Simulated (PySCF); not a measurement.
# Si3GeH10O3

Si3GeH10O3 is a molecule, neutral, singlet. The structure, one conformer, was relaxed in the gas phase by PBE0-D3(BJ)/def2-SVP. No frequency run checks that it is a minimum.

SMILES: [OH][Ge]([SiH3])([O][SiH3])[O][SiH3]

```xyz
17

Ge   -0.568   -0.203   -0.761
Si    0.120    1.495   -2.272
O    -1.741    0.374    0.428
Si   -1.744    0.268    2.093
O     0.729   -0.847    0.270
Si    2.381   -0.714    0.359
O    -1.281   -1.542   -1.658
H     1.111    0.925   -3.228
H     0.741    2.594   -1.479
H    -1.083    1.992   -2.997
H    -1.730   -1.156    2.545
H    -0.566    0.975    2.683
H    -2.996    0.920    2.572
H     3.030   -2.003   -0.022
H     2.777   -0.353    1.750
H     2.857    0.357   -0.577
H    -1.665   -2.217   -1.085
```
Atom numbers follow the order of the file, from 1.

Shieldings: GIAO PBE0/pcSseg-1. Shifts are against computed references at the same level: H TMS (σ 31.27 ppm), Si TMS (σ 352.0 ppm). Core levels by delta-SCF with SCAN, pcX-2 on the ionised atom and pcseg-1 elsewhere, spin-free X2C (2p3/2 is the spin-free 2p value less a third of a first-order spin-orbit splitting); from the vacuum level, for chosen atoms.

Problem. Give the shieldings and core levels atom by atom.

Solution. 
```tsv
atoms	bonded to	σ (ppm)	δ (ppm)	core level (eV)
Ge1	3 O + 1 Si	1310.8	-	-
Si2	1 Ge + 3 H	457.7	-105.7	2p3/2 107.18
O3	1 Ge + 1 Si	270.5	-	1s 537.29
Si4	1 O + 3 H	388.8	-36.8	2p3/2 107.20
O5	1 Ge + 1 Si	261.9	-	1s 537.35
Si6	1 O + 3 H	388.7	-36.7	-
O7	1 Ge + 1 H	257.4	-	1s 538.06
H8 H9 H10	1 Si	27.51	3.76	-
H11 H12 H13	1 Si	26.32	4.95	-
H14 H15 H16	1 Si	26.22	5.05	-
H17	1 O	29.46	1.80	-
```

Values are those of this one static structure, with the three H of a rotating XH3 group averaged; atoms that internal rotation interchanges would show their mean in an NMR spectrum.

Problem. By CAM-B3LYP/def2-SVPD (TDDFT singlets, Tamm-Dancoff triplets, ionisation by delta-SCF), where does absorption start, and what does vertical ionisation take?

Solution. The lowest singlet lies at 7.17 eV (f 0.071), the lowest triplet at 6.56 eV; vertical ionisation takes 10.39 eV.

Shieldings and excitations lack spin-orbit coupling, which matters at and next to atoms heavier than Zn.

Time and hardware: 3 timed runs behind this (inputs of 17 atoms) took 30 s to 5.4 min of wall time each, on one thread of Intel Xeon 6975P-C. For example: PBE0/pcSseg-1 NMR shielding, 30 s; TDDFT CAM-B3LYP/def2-SVPD, 5.4 min. This isn't a like-for-like benchmark. The hosts were shared, so the times are rough.
